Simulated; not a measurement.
Basis sets compared for TiHMe3 (C3H10Ti). Charge 0, multiplicity 1. Geometry PBE0-D4/def2-SVP. The program on 4 threads of Arm Neoverse V1 on a shared host; times are rough, and most runs start from earlier orbitals.

Cartesian coordinates in Å:
```
Ti 0.2078 -0.3715 -0.2268
H 0.9797 -1.6843 -1.0125
C -0.9860 0.5829 -1.5782
H -0.6978 0.1543 -2.5579
H -0.8178 1.6728 -1.5970
H -2.0536 0.3744 -1.3937
C 1.6540 0.8939 0.4648
H 2.5431 0.2631 0.6537
H 1.3616 1.3990 1.4007
H 1.9033 1.6486 -0.3008
C -0.8836 -1.1073 1.3320
H -0.3725 -0.9243 2.2927
H -0.9295 -2.1987 1.1503
H -1.9086 -0.7030 1.3730
```

The 6-31G sets use Cartesian d functions.

Binding counts from free atoms (Ti triplet, H doublet, C triplet) in the same basis, without a counterpoise term.

```csv
level,functions,energy (Eh),HOMO (eV),LUMO (eV),binding per atom (eV),wall time
HF/STO-3G,43,-957.8445,-9.52,7.13,3.93,0.2 s
HF/6-31G,76,-967.6379,-11.08,2.21,2.52,0.5 s
HF/def2-TZVP,198,-967.7970,-11.05,2.12,2.58,1.4 s
PBE-D4/def2-SVP,123,-969.1595,-6.31,-2.78,3.75,1.4 s
PBE-D4/def2-TZVP,198,-969.4062,-6.34,-2.85,–,2.1 s
r2SCAN-D4/def2-TZVP (with forces),198,-969.6919,-6.63,-2.60,–,5 s
PBE0-D4/def2-SVP,123,-969.1936,-7.74,-1.50,3.65,1.6 s
PBE0-D4/def2-TZVP,198,-969.4361,-7.71,-1.52,3.63,2.9 s
```

Q: Estimate the rows for PBE-D4/def2-TZVPD, r2SCAN-D4/def2-TZVPD, PBE0-D4/def2-TZVPD.

A: 
```tsv
level	functions	energy (Eh)	HOMO (eV)	LUMO (eV)	binding per atom (eV)	wall time
PBE-D4/def2-TZVPD	249	-969.4073	-6.36	-2.88	–	3.1 s
r2SCAN-D4/def2-TZVPD	249	-969.6927	-6.64	-2.61	–	6 s
PBE0-D4/def2-TZVPD	249	-969.4370	-7.72	-1.54	3.63	4 s
```
